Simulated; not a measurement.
Coupled-cluster run, `BC(C)C=O`.

```yaml
crystal:
  periodic: [false, false, false]
  atoms:
    - {symbol: B, position_ang: [-0.616601, 0.406727, 1.052452]}
    - {symbol: C, position_ang: [0.430830, 0.461468, -0.100851]}
    - {symbol: C, position_ang: [0.427162, -1.031374, 0.261161]}
    - {symbol: C, position_ang: [-0.077729, 0.759044, -1.456669]}
    - {symbol: O, position_ang: [-0.694574, -0.007578, -2.150489]}
    - {symbol: H, position_ang: [-0.251340, 0.588500, 2.174480]}
    - {symbol: H, position_ang: [-1.768170, 0.248704, 0.782922]}
    - {symbol: H, position_ang: [1.360666, 0.975276, 0.128559]}
    - {symbol: H, position_ang: [1.379795, -1.361763, 0.665020]}
    - {symbol: H, position_ang: [-0.322698, -1.269107, 1.074537]}
    - {symbol: H, position_ang: [0.077889, -1.615975, -0.588579]}
    - {symbol: H, position_ang: [0.131769, 1.790982, -1.808442]}
basis:
  gaussian: {orbitals: def2-TZVPP}
correlation: {method: ccsd_t}
output: {orbitals: {seedname: orbitals}}
```

```sh
$ dft run in.yaml --threads 4 --pin off --events-out ev --progress --plain --max-ram 10444MiB
```

Output of the program, abridged:

```
Functional definition: HF
1496 factors; integrals over basis functions are off by at most 1.5e-3 eV
mean field evaluation 1: about -5907.7897 eV, gradient 4.1e1 eV
mean field evaluation 2: about -5908.0292 eV, gradient 4.1e1 eV
mean field evaluation 4: about -5912.1011 eV, gradient 5.5e0 eV
mean field evaluation 8: about -5912.2067 eV, gradient 5.0e-1 eV
mean field evaluation 16: about -5912.2089 eV, gradient 2.0e-6 eV
mean field -5912.20891188 eV, -217.2696700725 hartree, gradient 2.0e-6 eV, S^2 0.000000; 0 other end points of the search recorded, 0 dependent functions left out
5 core orbitals not correlated: weight in the atoms' cores, before any rotation towards them, 1.000 or more for the frozen orbitals, at most 0.000 for the correlated occupied ones
reference -5912.20891188 eV, -217.2696700725 hartree; 14, 14 occupied and 234, 234 virtual orbitals, 1496 factors
second order -23.02799714 eV of doubles, -0.00000000 eV of singles
cycle   1  -23.30033385 eV  change   -2.7e-1 eV  update   1.1e-1
cycle   2  -23.89522653 eV  change   -5.9e-1 eV  update   3.5e-2
cycle   3  -24.04784604 eV  change   -1.5e-1 eV  update   1.9e-2
cycle   4  -24.03636271 eV  change    1.1e-2 eV  update   4.8e-3
cycle   5  -24.03445974 eV  change    1.9e-3 eV  update   2.2e-3
cycle   6  -24.03515801 eV  change   -7.0e-4 eV  update   7.0e-4
cycle   7  -24.03488047 eV  change    2.8e-4 eV  update   2.7e-4
cycle   8  -24.03479619 eV  change    8.4e-5 eV  update   8.8e-5
cycle   9  -24.03482634 eV  change   -3.0e-5 eV  update   3.8e-5
cycle  10  -24.03483110 eV  change   -4.8e-6 eV  update   1.5e-5
perturbative correction -1.02491346 eV, -0.0376648749 hartree
Total energy: -5937.26865644 eV, -218.1905986989 hartree
```

Run time 2.5 min (4 threads of an Arm Neoverse V1 on a shared host); peak host memory 5.9 GiB.

Correlation energy per correlated electron: -0.895 eV. T1 diagnostic: 0.0138.
